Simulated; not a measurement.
Db+, configuration [Rn] 5f14 6d4 (not the ground configuration).

Method: non-relativistic Kohn-Sham, SCAN, spin-polarised, spherical densities, point nucleus; open shells are filled with parallel spins first (spin-orbit coupling, left out, can overturn this in heavy ions); meta-GGA in the generalised Kohn-Sham scheme; relativity is left out, which matters for an element this heavy; computed with a radial shooting solver on a logarithmic mesh with Libxc functionals.

Energy parts (Ry):
total: -70264.4395
kinetic: 70252.1437
electron-nucleus: -166685.1894
Hartree: 27255.3174
exchange-correlation: -1086.7112

Orbitals (lengths in bohr, moments of r in powers of bohr; r(90%) holds 90 % of the orbital's charge):
| orbital | occ. | eigenvalue (Ry) | r(90%) | <r> |
|---|---|---|---|---|
| 1s up | 1 | -9724.054 | 0.0256 | 0.01439 |
| 1s down | 1 | -9724.054 | 0.0256 | 0.01439 |
| 2s up | 1 | -1734.326 | 0.0916 | 0.05990 |
| 2s down | 1 | -1734.324 | 0.0916 | 0.05990 |
| 2p up | 3 | -1685.126 | 0.0812 | 0.05044 |
| 2p down | 3 | -1685.123 | 0.0812 | 0.05044 |
| 3s up | 1 | -457.5108 | 0.215 | 0.1476 |
| 3s down | 1 | -457.5117 | 0.215 | 0.1476 |
| 3p up | 3 | -432.5325 | 0.207 | 0.1396 |
| 3p down | 3 | -432.5336 | 0.207 | 0.1396 |
| 3d up | 5 | -385.9274 | 0.185 | 0.1204 |
| 3d down | 5 | -385.9271 | 0.185 | 0.1204 |
| 4s up | 1 | -124.3854 | 0.436 | 0.3073 |
| 4s down | 1 | -124.3827 | 0.436 | 0.3073 |
| 4p up | 3 | -112.2411 | 0.437 | 0.3049 |
| 4p down | 3 | -112.2375 | 0.437 | 0.3049 |
| 4d up | 5 | -89.55862 | 0.436 | 0.2974 |
| 4d down | 5 | -89.55333 | 0.436 | 0.2974 |
| 4f up | 7 | -57.94215 | 0.421 | 0.2771 |
| 4f down | 7 | -57.93648 | 0.421 | 0.2770 |
| 5s up | 1 | -28.47258 | 0.861 | 0.6134 |
| 5s down | 1 | -28.46153 | 0.860 | 0.6134 |
| 5p up | 3 | -23.34586 | 0.894 | 0.6321 |
| 5p down | 3 | -23.33452 | 0.894 | 0.6320 |
| 5d up | 5 | -14.17762 | 0.982 | 0.6800 |
| 5d down | 5 | -14.16340 | 0.981 | 0.6794 |
| 5f up | 7 | -3.00693 | 1.31 | 0.8504 |
| 5f down | 7 | -2.97359 | 1.30 | 0.8442 |
| 6s up | 1 | -4.26197 | 1.97 | 1.381 |
| 6s down | 1 | -4.11774 | 1.95 | 1.369 |
| 6p up | 3 | -2.80909 | 2.23 | 1.543 |
| 6p down | 3 | -2.64505 | 2.20 | 1.523 |
| 6d up | 4 | -0.77351 | 3.50 | 2.272 |

The highest occupied level is 6d up at -10.524 eV. Spin moment in Bohr magnetons: 4. Virial ratio -V/T = 2.00018. The density falls to 0.001 e/bohr^3 at r = 4.20 bohr. The electron density at the nucleus is 8.393e+05 e/bohr^3. Summed over all electrons, <r^2> = 68.33 bohr^2, which gives a Langevin (diamagnetic) susceptibility term of -54.1 x 10^-6 cm^3/mol. The spin density at the nucleus is -2.718 e/bohr^3 (1s -0.053, 2s 0.159, 3s -0.238, 4s 0.141, 5s 0.396, 6s -3.122).

Empty levels of this run are not shown, since the potential may be unsettled where no density lies.

Cost: the calculation behind this took 0.24 s of wall time on one thread (processor not recorded).
